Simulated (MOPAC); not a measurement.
MOPAC input (PM6):

```
PM6 FORCE THERMO(298,298) PRECISE LET GEO-OK AUX(PRECISION=9) THREADS=1
HfO

Hf    0.00000000 1    0.00000000 1   -0.17983858 1
O    -0.00000000 1    0.00000000 1    1.56655199 1
```

Output:

```
 *******************************************************************************
 **                                                                           **
 **                              MOPAC v23.2.5                                **
 **                                                                           **
 *******************************************************************************
 ** MOPAC's Digital Object Identifier: https://doi.org/10.5281/zenodo.6511958 **
 **                                                                           **
 ** Please cite the open-source release paper for use of this MOPAC version:  **
 ** J. E. Moussa and J. J. P. Stewart (2026)                                  **
 ** MOPAC: An open-source semiempirical molecular orbital program             **
 ** J. Open Source Softw., 11(119), 8025, https://doi.org/10.21105/joss.08025 **
 *******************************************************************************

                              PM6 CALCULATION RESULTS

 *******************************************************************************
 *  PM6        - The PM6 Hamiltonian to be used
 *  GEO-OK     - OVERRIDE INTERATOMIC DISTANCE AND OTHER SAFETY CHECKS
 *  LET        - OVERRIDE SOME SAFETY CHECKS
 *  PRECISE    - TIGHTER CRITERIA TO BE USED
 *  FORCE      - FORCE CALCULATION SPECIFIED
 *  AUX        - OUTPUT AUXILIARY INFORMATION
 *  THERMO     - THERMODYNAMIC QUANTITIES TO BE CALCULATED
 *******************************************************************************
PM6 FORCE THERMO(298,298) PRECISE LET GEO-OK AUX(PRECISION=9) THREADS=1
 HfO

   ATOM   CHEMICAL          X               Y               Z
  NUMBER   SYMBOL      (ANGSTROMS)     (ANGSTROMS)     (ANGSTROMS)

     1      Hf          0.00000000  *   0.00000000  *  -0.17983858  *
     2       O         -0.00000000  *   0.00000000  *   1.56655199  *

          CARTESIAN COORDINATES

    NO.       ATOM           X           Y           Z

     1        Hf          0.0000      0.0000     -0.1798
     2         O         -0.0000      0.0000      1.5666

 General Reference for PM6:
 "Optimization of Parameters for Semiempirical Methods V: Modification of NDDO Approximations
 and Application to 70 Elements", J. J. P. Stewart, J. Mol. Mod., 13, 1173-1213 (2007)
 URL: https://link.springer.com/article/10.1007/s00894-007-0233-4

           Empirical Formula: O Hf  =     2 atoms

      MOLECULAR POINT GROUP   :   C*v

      RHF CALCULATION, NO. OF DOUBLY OCCUPIED LEVELS = 5

          HEAT OF FORMATION =       7.471408 KCALS/MOLE

          CARTESIAN COORDINATE DERIVATIVES

   NUMBER  ATOM         X            Y            Z

     1      Hf     -0.000285     0.000000     0.000000
     2       O      0.000285     0.000000     0.000000

 DIPOLE           X         Y         Z       TOTAL
 POINT-CHG.    -0.917     0.000     0.000     0.917
 HYBRID        -3.422    -0.000     0.000     3.422
 SUM           -4.339    -0.000     0.000     4.339

          GRADIENT NORM =   0.00040

          MOLECULAR WEIGHT =  194.49

          ROTATIONAL CONSTANTS IN CM(-1)

          A =    0.00000000   B =    0.37643682   C =    0.37643682

           PRINCIPAL MOMENTS OF INERTIA IN UNITS OF 10**(-40)*GRAM-CM**2

          A =        0.0000   B =       74.3624   C =       74.3624

          ORIENTATION OF MOLECULE IN FORCE CALCULATION

    NO.       ATOM         X         Y         Z

     1         Hf      -0.1437    0.0000    0.0000
     2          O       1.6027    0.0000   -0.0000

    FIRST DERIVATIVES WILL BE USED IN THE CALCULATION OF SECOND DERIVATIVES

    FOR POINT-GROUP C*v  THERE ARE  84 UNIQUE SYMMETRY FUNCTIONS.

(To convert to Hartree/Bohr^2, multiply by (10^(-21) x N x a0^2)/(4.184 x 627.51) =  0.0642)

           FORCE MATRIX IN MILLIDYNES/ANGSTROM

                 Hf  1       O  2
 ------------------------------
    Hf    1   6.460020
     O    2   6.459995   6.459969

          HEAT OF FORMATION =       7.471408 KCALS/MOLE

          ZERO POINT ENERGY       1.235 KCAL/MOL

           NORMAL COORDINATE ANALYSIS (Total motion = 1 Angstrom)

   Root No.       1

                 1 Sig

                 864.1

           1   -0.0823
           2    0.0000
           3    0.0000
           4    0.9177
           5   -0.0000
           6   -0.0000

           MASS-WEIGHTED COORDINATE ANALYSIS (NORMAL COORDINATES)

   Root No.       1

                 1 Sig

                 864.1

           1   -0.2868
           2    0.0000
           3    0.0000
           4    0.9580
           5   -0.0000
           6   -0.0000

          DESCRIPTION OF VIBRATIONS

 VIBRATION          1    1Sig        ATOM PAIR     ENERGY CONTRIBUTION    RADIAL
 FREQUENCY           864.13         Hf1 -- O 2        +100.0% (100.0%)    100.0%
 TRANSITION DIPOLE   0.7157
 TRAVEL (Ang.)       0.0729
 REDUCED MASS       14.6832
 EFFECTIVE MASS     22.7521
 FORCE CONSTANT      6.4600

      SYMMETRY NUMBER FOR POINT-GROUP C*v =  1

          SYSTEM IS A GROUND STATE

 HfO

          MOLECULE IS LINEAR

          THERE ARE  1 GENUINE VIBRATIONS IN THIS SYSTEM
          THIS THERMODYNAMICS CALCULATION IS LIMITED TO
          MOLECULES WHICH HAVE NO INTERNAL ROTATIONS

                    CALCULATED THERMODYNAMIC PROPERTIES
                                          *
   TEMP. (K)   PARTITION FUNCTION   H.O.F.    ENTHALPY  HEAT CAPACITY ENTROPY
                                   KCAL/MOL   CAL/MOLE    CAL/K/MOL  CAL/K/MOL

 298.00  VIB.     0.1016D+01                    38.6931     0.5502     0.1607
         ROT.     0.5502D+03                   592.1869     1.9872    14.5271
         INT.     0.5588D+03                   630.8800     2.5374    14.6878
         TRA.     0.2622D+28                  1480.4672     4.9680    41.6986
         TOT.                        7.471    2111.3472     7.5054    56.3864

   *: NOTE: HEATS OF FORMATION ARE RELATIVE TO THE
            ELEMENTS IN THEIR STANDARD STATE AT 298K
              (=  Standard Enthalpy of Formation).

            Hvib:  Zero-point energy is not included.
                   frequencies of less than zero cm-1 are not included.
            Hrot = (3/2)RT
            Htra = (3/2)RT + pV = (5/2)RT

            Heat capacity is Cp, not Cv

          For more information, see: HTTP://OpenMOPAC.net/Manual/thermochemistry.html

           FORCE CONSTANT IN CARTESIAN COORDINATES (Millidynes/A)

    ATOM   CHEMICAL       X               Y               Z
   NUMBER   SYMBOL  FORCE CONSTANT  FORCE CONSTANT  FORCE CONSTANT

      1      Hf        6.459995        0.001032        0.001032
      2       O        6.459994        0.001031        0.001031

 **********************
 *                    *
 * JOB ENDED NORMALLY *
 *                    *
 **********************

 == MOPAC DONE ==
```
